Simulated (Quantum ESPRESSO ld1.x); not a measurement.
The numbers below are computed, except where a source is named.
Problem. These are the eigenvalues of the occupied orbitals of an atom or ion with whole-number occupations (hartree). Level of theory: scalar-relativistic Kohn-Sham, LDA (Slater exchange, Perdew-Wang correlation), spin-polarised, spherical densities, point nucleus (ld1.x of Quantum ESPRESSO 7.5).

1s up: -5830.08
1s down: -5830.01
2s up: -1269.86
2s down: -1269.82
2p up: -1036.29
2p down: -1036.23
3s up: -443.646
3s down: -443.587
3p up: -379.650
3p down: -379.585
3d up: -336.247
3d down: -336.187
4s up: -214.262
4s down: -214.058
4p up: -190.591
4p down: -190.383

Which element is it, and in what charge state? The configuration may be excited. Open shells, if any, are filled with parallel spins first.

Solution. Z = 103, lawrencium, charge +68: Lr68+ in [Ar] 3d10 4s2 4p5. The list shows which subshells hold electrons but not how many an open one holds; the 1s level, -5830.1 hartree, gives Z - s = 108.0 by -(Z - s)^2/2, which with screening and relativity narrows Z to a few neighbours, and the depths of the outer levels then fix element, charge and occupations together.

Time and hardware: the calculation behind this took 1.4 s of wall time on one thread (processor not recorded).
